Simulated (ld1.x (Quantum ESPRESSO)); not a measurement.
# revPBE TM semilocal dataset for U (Z = 92), scalar-relativistic all-electron reference.

```json
{
  "Element": "uranium",
  "Generator": "ld1.x (Quantum ESPRESSO) 7.5",
  "Type": "norm-conserving Troullier–Martins (semilocal form)",
  "Functional": "revPBE",
  "Relativity": "scalar-relativistic",
  "Frozen core": "[Xe] 4f14 5d10 6s2",
  "Valence charge": "12",
  "Reference configuration": "5f3 6p6 6d1 7s1.5 7p0 (charge +0.5)",
  "Partial waves": "7s (bound): rc 3.45 bohr; 6p (bound): rc 2.00 bohr; 5f (bound): rc 1.20 bohr; 6d (bound): rc 4.05 bohr",
  "Local potential": "the d channel",
  "Core correction": "Bessel-smoothed model core, default radius (core density twice the valence density)"
}
```

* Cutoffs needed: 120 Ry and 160 Ry (the cutoffs (Ry, on a coarse ladder) from which the occupation-weighted sum of valence levels, in a spherical-Bessel basis at the reference potential, stays within 10 and 1 mRy of its value at 400 Ry)
* Ghost test: no extra level below or beside the all-electron valence levels (s, p, f, d tested); the semilocal form is local in each channel, so this says nothing of the separable form that plane-wave codes build from it (spherical-Bessel basis up to 400 Ry, 20 bohr box)
* Configuration tests: 1 of 7 tests not solved or not reliable; not counted: 5f3 6p6 6d0 7s2 7p1 (pseudo-atom not self-consistent, printed error -26.6 eV)

The run behind this took 5.7 s on one thread (processor not recorded).
